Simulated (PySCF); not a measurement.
## Computed data sheet: (H2In-mu-SMe)2, C2H10In2S2

(H2In-mu-SMe)2, C2H10In2S2.
Z-matrix (Å and degrees, PBE0-D3(BJ)/def2-SVP geometry), rows numbered from 1:
```
In
H   1  1.7224
H   1  1.7226  2  133.57
S   1  2.6058  2  103.33  3   132.77
C   4  1.8252  1  101.30  2     6.51
In  4  2.6023  1   87.50  2   107.30
H   6  1.7218  4  103.75  1  -108.02
H   6  1.7229  4  108.23  1   105.94
S   1  2.6025  2  107.91  3  -130.15
C   9  1.8273  1  102.21  2   154.97
H   5  1.0982  4  108.77  1   160.78
H   5  1.0980  4  111.98  1    39.92
H   5  1.0978  4  108.48  1   -80.76
H  10  1.0985  9  111.05  1    91.74
H  10  1.0981  9  110.12  1   -29.40
H  10  1.0980  9  107.90  1  -148.61
```

From PBE0-D3(BJ)/def2-SVP geometry optimisation, gas phase, def2 core potentials past Kr (PySCF):

```yaml
Rotational_constants_A_B_C: 0.980, 0.606, 0.411 GHz
```

PBE0/def2-SVPD ground state, ΔSCF and vertical TDDFT (core frozen in the response) (PySCF):

```yaml
Dipole_moment: 0.12 D
HOMO_energy: -7.22 eV
LUMO_energy: -0.79 eV
HOMO–LUMO_gap: 6.43 eV
Lowest_singlet_excitation: 5.34 eV (232 nm, f = 0.000)
Strongest_line_among_the_10_lowest_singlet_transitions: S7 at 6.24 eV (199 nm, f = 0.119)
Lowest_triplet_excitation_Tamm–Dancoff: 5.14 eV
Static_isotropic_polarisability: 146.9 au
Vertical_ionisation_energy: 8.81 eV
```

PBE0/pcSseg-1 (def2-TZVP on In) ground state and GIAO shieldings (PySCF):

```yaml
Lowest_Mulliken_atomic_charge: -0.37 e on C5/C10
Highest_Mulliken_atomic_charge: +0.40 e on In1/In6
13C_chemical_shifts_computed_TMS_as_zero_by_class: 20.7 (C5/C10) ppm
1H_chemical_shifts_computed_TMS_as_zero_by_class: 5.44 (H2/H3/H7/H8), 2.29 (H11/H12/H13/H14/H15/H16) ppm
Isotropic_shieldings_of_nuclei_other_than_C_and_H_by_class: 675 (S4/S9) ppm
Mayer_bond_orders_between_heavy_atoms: In1–S4 0.57, In1–S9 0.58, S4–C5 0.97, S4–In6 0.58, In6–S9 0.58, S9–C10 0.97
```

Monoisotopic mass (most abundant isotopes): 327.8301 u.

The largest Löwdin shares of the HOMO are 0.37 on S9, 0.36 on S4, 0.05 on C10 and 0.05 on C5. The vertical singlet–triplet gap S1 − T1 is 0.20 eV (TDDFT singlet less Tamm–Dancoff triplet; S1: HOMO→LUMO, weight 0.98; T1: HOMO→LUMO, weight 0.92). No computed singlet falls in the visible range (750 to 380 nm, 1.65 to 3.26 eV); S1 lies 2.08 eV above its blue end. In wavenumbers S1 is 43100 cm⁻¹ (1 eV = 8065.54 cm⁻¹). The largest Löwdin shares of the LUMO are 0.23 on In1, 0.23 on In6, 0.14 on S4 and 0.13 on S9. S1 lies 1.09 eV below the HOMO–LUMO gap; its leading configuration is HOMO→LUMO, weight 0.98. The polarisability is 21.77 Å³ as a volume (1 au = 0.148185 Å³).

One conformer (not necessarily the lowest) at the PBE0-D3(BJ)/def2-SVP geometry, without solvent or vibrations. Atoms past krypton carry effective core potentials; spin–orbit coupling is left out. Atoms bound to In lack the heavy atom's spin–orbit term in their shielding, so their NMR values are less reliable. NMR classes are plain means over equivalent atoms (diastereotopic ones count apart unless rotation or inversion swaps them), as if these changed places fast; in this geometry the members of some classes differ.

For the NMR shielding job (PBE0/pcSseg-1 (def2-TZVP on In)), the run took 2.2 min of wall time (with the writing of density and orbital grids) on an AMD EPYC with one thread, shared host with 64 logical CPUs at a one-minute load of 64, and the process peaked at 1.3 GiB of memory.
